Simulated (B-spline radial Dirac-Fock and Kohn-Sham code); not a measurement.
Magnetic form factor of the 3d shell of No⁸²⁺

System: No⁸²⁺, configuration [Ar] 3d2.

Input of the calculation (task.json; shells as n, l, electrons):

```json
{"items": [{
  "Z": 102,
  "q": 82,
  "cfg": [[1, 0, 2], [2, 0, 2], [2, 1, 6], [3, 0, 2], [3, 1, 6], [3, 2, 2]],
  "A": 259,
  "rrms": 5.8989,
  "do": ["scatter"],
  "s": [0.0, 0.05, 0.1, 0.15, 0.2, 0.25, 0.3, 0.35, 0.4, 0.45, 0.5, 0.6, 0.7, 0.8, 0.9, 1.0, 1.1, 1.2, 1.4, 1.6, 1.8, 2.0, 2.5, 3.0, 3.5, 4.0, 5.0, 6.0],
  "pz": [0, 0.1, 0.2, 0.3, 0.4, 0.5, 0.6, 0.8, 1.0, 1.2, 1.4, 1.6, 1.8, 2.0, 2.5, 3.0, 4.0, 5.0, 7.0, 10.0, 15.0, 20.0, 30.0, 40.0, 60.0, 100.0],
  "hv_scatter": [2000, 5000, 8047.8, 10000, 30000, 100000, 200000, 1000000]
}]}
```

Run with: `python xray_run.py task.json out`

Calculated with an atomic code on a B-spline grid, using configuration-average Dirac-Fock orbitals. ⟨j_K⟩ is the integral of the 3d radial density with the spherical Bessel function j_K(4πsr), s = sin θ/λ.

| s (Å⁻¹) | ⟨j0⟩ | ⟨j2⟩ | ⟨j4⟩ |
| --- | --- | --- | --- |
| 0 | 1.0000 | 0.0000 | 0.0000 |
| 0.05 | 0.9997 | 0.0001 | 0.0000 |
| 0.1 | 0.9989 | 0.0004 | 0.0000 |
| 0.15 | 0.9976 | 0.0010 | 0.0000 |
| 0.2 | 0.9957 | 0.0017 | 0.0000 |
| 0.25 | 0.9933 | 0.0027 | 0.0000 |
| 0.3 | 0.9903 | 0.0039 | 0.0000 |
| 0.35 | 0.9869 | 0.0052 | 0.0000 |
| 0.4 | 0.9829 | 0.0068 | 0.0000 |
| 0.45 | 0.9784 | 0.0086 | 0.0000 |
| 0.5 | 0.9734 | 0.0106 | 0.0000 |
| 0.6 | 0.9619 | 0.0151 | 0.0001 |
| 0.7 | 0.9485 | 0.0204 | 0.0002 |
| 0.8 | 0.9333 | 0.0263 | 0.0003 |
| 0.9 | 0.9163 | 0.0328 | 0.0005 |
| 1 | 0.8977 | 0.0400 | 0.0007 |
| 1.1 | 0.8776 | 0.0476 | 0.0010 |
| 1.2 | 0.8561 | 0.0557 | 0.0014 |
| 1.4 | 0.8093 | 0.0728 | 0.0025 |
| 1.6 | 0.7585 | 0.0910 | 0.0040 |

Radial moments of the shell: ⟨r²⟩ = 0.01464, ⟨r⁴⟩ = 0.0003569, ⟨r⁶⟩ = 1.306e-05 in powers of bohr.
